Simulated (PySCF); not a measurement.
**Telling isomers of C$_{3}$H$_{10}$O$_{2}$Si$_{2}$ apart by NMR**

Non-relativistic, no solvent, single conformer, averaged over atoms made equivalent by symmetry, fast rotation or ring inversion. NMR shieldings at PBE0/pcSseg-1/GIAO; geometry from GFN2-xTB; PySCF 2.14.

Scale: 1H (σref 31.72), 13C (σref 186.93) against TMS (reference shieldings calculated alike). Where no couplings were computed, multiplicities follow the n + 1 count of equivalent neighbours, and m marks all less simple cases (inequivalent or close neighbours, rings, F or P nearby). Shifts are as computed. Against solution values, carbons near 30 ppm lie about +3 ppm off and those near 130 ppm about +5 ppm. Of 1211 compounds with measured shifts, 218 miss one by over three times the rms of a fit or turn the order of signals round; such compounds aren't used in these exercises. OH and NH positions are gas-phase values without hydrogen bonding to other molecules.

(1) Tabulate the signals of `O[SiH](O)C1C[SiH2]C1`, `CO[SiH2]O/C=C/[SiH3]`, `C=C(C[SiH3])O[SiH2]O` and their relative energies.

(2) What is the quickest way to tell CO[SiH2]O/C=C/[SiH3] from C=C(C[SiH3])O[SiH2]O?

(3) What is the quickest way to tell O[SiH](O)C1C[SiH2]C1 from CO[SiH2]O/C=C/[SiH3]?

(4) What is the quickest way to tell O[SiH](O)C1C[SiH2]C1 from C=C(C[SiH3])O[SiH2]O?

Results:

(1) 
| SMILES | carbon types | δC | δH | E rel. (kcal/mol) |
| --- | --- | --- | --- | --- |
| O[SiH](O)C1C[SiH2]C1 | 1×CH 2×CH2 | 23.1, 9.1 | 5.11 (d, 1H), 5.07 (m, 1H), 5.01 (m, 1H), 1.90 (m, 2H), 1.80 (m, 1H), 1.33 (br s, 2H), 1.25 (m, 2H) | 0.0 |
| CO[SiH2]O/C=C/[SiH3] | 2×CH 1×CH3 | 154.7, 101.2, 52.7 | 6.64 (d, 1H), 5.17 (m, 1H), 4.84 (s, 2H), 4.17 (d, 3H), 3.97 (s, 3H) | 30.0 |
| C=C(C[SiH3])O[SiH2]O | 1×C 2×CH2 | 166.0, 91.6, 22.6 | 4.82 (s, 2H), 4.41 (m, 1H), 4.36 (m, 1H), 3.98 (t, 3H), 1.96 (br s, 1H), 1.85 (q, 2H) | 16.1 |

Energies are electronic energies at PBE0/pcSseg-1 on these geometries, without zero-point or thermal terms, each for the one conformer computed, which needn't be the lowest.

(2) Both give the same number of carbon signals, but DEPT or the intensities differ. The first has an alkene carbon bearing oxygen (CH) at 154.7 ppm, the second an alkene carbon bearing oxygen (C) at 166.0 ppm. In the proton spectra the most deshielded non-exchanging signals are 6.64 (d, 1H) and 4.82 (s, 2H).

(3) Count the carbon signals: 2 against 3. The first has an sp3 CH bonded to Si at 23.1 ppm, the second an alkene carbon bearing oxygen (CH) at 154.7 ppm. In the proton spectra the most deshielded non-exchanging signals are 5.11 (d, 1H) and 6.64 (d, 1H).

(4) Count the carbon signals: 2 against 3. The first has an sp3 CH bonded to Si at 23.1 ppm, the second an alkene carbon bearing oxygen (C) at 166.0 ppm.

Run times: 3 timed runs behind this (PBE0/pcSseg-1 NMR shielding; inputs of 17 atoms) took 31 to 48 s of wall time each, on one thread of various Arm Neoverse processors. The hosts were shared with other jobs, which can slow a run.
